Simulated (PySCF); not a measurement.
How do the members of this family differ from one of them?

PySCF, PBE0/def2-SVPD, density fitting, gas phase; each molecule at its own PBE0-D3(BJ)/def2-SVP geometry, one conformer. Singlet excitations by full TDDFT with frozen cores and triplets by Tamm–Dancoff TDDFT. 

Reference: `[H]B(CC)CC`, with HOMO energy -8.22 eV, LUMO energy -0.80 eV, lowest singlet excitation 5.70 eV, lowest triplet excitation 5.14 eV, mean polarisability 65.8 au and dipole moment 0.50 D.

Changes against it:

| molecule | Δ HOMO energy (eV) | Δ LUMO energy (eV) | Δ lowest singlet excitation (eV) | Δ lowest triplet excitation (eV) | Δ mean polarisability (au) | Δ dipole moment (D) |
| --- | --- | --- | --- | --- | --- | --- |
| C=CB(CC)CC | +0.27 | -0.68 | -0.73 | -1.45 | +23.6 | -0.10 |
| CCB(CC)OC | +0.58 | +1.17 | +0.63 | +0.71 | +14.4 | +0.82 |
| CCB(CC)N=C=O | +0.44 | -0.40 | -0.83 | -0.57 | +20.7 | +1.86 |

Rows whose labels were lost:

```csv
row,Δ HOMO energy (eV),Δ LUMO energy (eV),Δ lowest singlet excitation (eV),Δ lowest triplet excitation (eV),Δ mean polarisability (au),Δ dipole moment (D)
P,+0.34,+0.99,+0.87,+0.92,+2.2,+0.89
Q,+0.07,+0.09,-0.01,+0.14,+11.5,+1.15
```

Problem. Which row belongs to which of `CCB(O)CC` and `CCB(Cl)CC`?

Solution. P = `CCB(O)CC` and Q = `CCB(Cl)CC`. P and Q are told apart most clearly by the mean polarisability (+2.2 against +11.5 au).

Problem. Which row has the smallest HOMO–LUMO gap and which the largest, and does the HOMO or the LUMO shift more there?

Solution. Smallest, counted from the reference: `C=CB(CC)CC`, -0.95 eV (HOMO +0.27, LUMO -0.68), the larger shift being that of the LUMO. Largest: P, +0.65 eV (HOMO +0.34, LUMO +0.99), the larger shift being that of the LUMO.

Timing: 6 timed runs behind this (TDDFT PBE0/def2-SVPD; inputs of 16 to 20 atoms) took 40 to 81 s of wall time each (median 63 s), on one thread of Arm Neoverse N1 or Arm Neoverse V1. The hosts were shared, so the times are rough.
